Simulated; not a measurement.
Consider the substitution at a C–C bond: `CCCCCC(C)C` + `[NH2][Hf]([Cl])([Cl])[Cl]` → `CC(C)[NH][Hf]([Cl])([Cl])[Cl]` + `CCCCC`.

Computed with an electronic-structure code on PBE0-D4/def2-TZVP structures; ΔE is electronic, products minus reactants. CBS: MP2 limit from def2 TZ/QZ plus the TZ coupled-cluster correction, frozen cores. Functionals use def2-TZVPP. B3LYP here is the variant with VWN-RPA as its local correlation; programs differ in this. HSE06 is defined as in plane-wave codes. Elements past krypton have def2 core potentials. For Hf outer-core shells are correlated without core-valence functions, which leaves a few kJ/mol of doubt a bond. One conformer a species, not always the lowest.

| level | ΔE (kcal/mol) | difference from CCSD(T)/CBS |
| --- | --- | --- |
| r2SCAN-D4 | 3.4 | -0.2 |
| B97M-V | 3.6 | 0.0 |
| B3LYP-D4 | 2.8 | -0.8 |
| r2SCANh-D4 | 3.6 | 0.0 |
| ωB97M-V | 4.0 | 0.4 |
| HSE06 | 3.9 | 0.3 |
| RPA@PBE/def2-TZVPP | 2.2 | -1.4 |
| MP2/def2-TZVPP | 2.7 | -0.9 |
| HF/CBS(def2) | 4.6 | 1.0 |
| CCSD/CBS(def2) | 4.2 | 0.6 |
| CCSD(T)/CBS | 3.6 | 0 |

Largest T1 diagnostic among the species: 0.014.

Leaving LDA and LC-ωPBE aside and taking each functional with its dispersion term where it has one, the values, not all of them listed here, spread over 1.7 kcal/mol, from BLYP-D4 to ωB97M-V. The D4 term adds −0.8 kcal/mol with B3LYP and −0.5 kcal/mol with PBE0; it sums over pairs of atoms, weighted by their polarisabilities, and B3LYP, whose exchange is more repulsive, gets the larger term.

CCSD(T)/CBS has its own doubt, a few kJ/mol and more with outer-core shells, so smaller differences from it don't rank the levels.

Wall-clock times of runs on species here (7 to 26 atoms): BLYP-D4/def2-TZVPP single point (4 runs), 3.1 to 10 s each on 2 to 6 threads, plus one NVIDIA H100 GPU for 3 of the runs; PBE0-D4/def2-TZVP vibrational analysis (2 runs), 2.1 to 3.8 min each on 4 to 5 threads, plus one NVIDIA H100 GPU for one of the runs. They ran on AMD EPYC 7R13 or Arm Neoverse V1 (where recorded). Some hosts and some GPUs were shared, and the program was a development build.
